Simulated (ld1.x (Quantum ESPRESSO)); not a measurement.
**gadolinium: ultrasoft pseudisation with LDA (PZ), scalar-relativistic reference atom.**

ld1.x (Quantum ESPRESSO) 7.5 input, shortened:

```
&input
   title='Gd', zed=64., rel=1, dft='PZ', iswitch=3,
   config='[Xe] 4f6 5d2 6s2 6p0'
 /
 &inputp
   pseudotype=3, tm=.true., lloc=-2, rcloc=2.65,
   nlcc=.true., new_core_ps=.true., rcore=0.70,
   which_augfun='PSQ', rmatch_augfun=1.00
 /
8
5S  1  0   2.00   0.00  1.65  2.20  0.0
6S  2  0   2.00   0.00  1.65  2.20  0.0
5P  2  1   6.00   0.00  2.75  3.25  0.0
6P  3  1   0.00   0.00  2.75  3.25  0.0
5D  3  2   2.00   0.00  3.05  3.35  0.0
5D  3  2   0.00   0.70  3.05  3.35  0.0
4F  4  3   6.00   0.00  0.90  1.10  0.0
4F  4  3   0.00   0.80  0.90  1.10  0.0
 &test
   configts(1)='4f6 5s2 5p6 5d2 6s2 6p0'
 /
```

All-electron outer shells of the reference configuration (LDA (PZ), scalar-relativistic, ld1.x):

| shell | level (eV) | outermost node (bohr) | outermost maximum (bohr) |
| --- | --- | --- | --- |
| 4p | -283.87 | 0.29 | 0.54 |
| 4d | -155.30 | 0.27 | 0.56 |
| 5s | -53.47 | 0.65 | 1.18 |
| 5p | -30.16 | 0.70 | 1.34 |
| 4f | -15.49 | – | 0.56 |
| 6s | -4.57 | 1.57 | 3.21 |
| 5d | -3.73 | 0.78 | 1.85 |
| 6p | -1.46 | 1.87 | 4.39 |

Q: Does this generation succeed?

A: No. ld1.x (Quantum ESPRESSO) 7.5 stopped with "find_q: problem finding q": no Bessel wave vectors were found that match the logarithmic derivative at the chosen radius.

Run time: the calculation behind this lasted 0.17 s of wall time on one thread (processor not recorded).
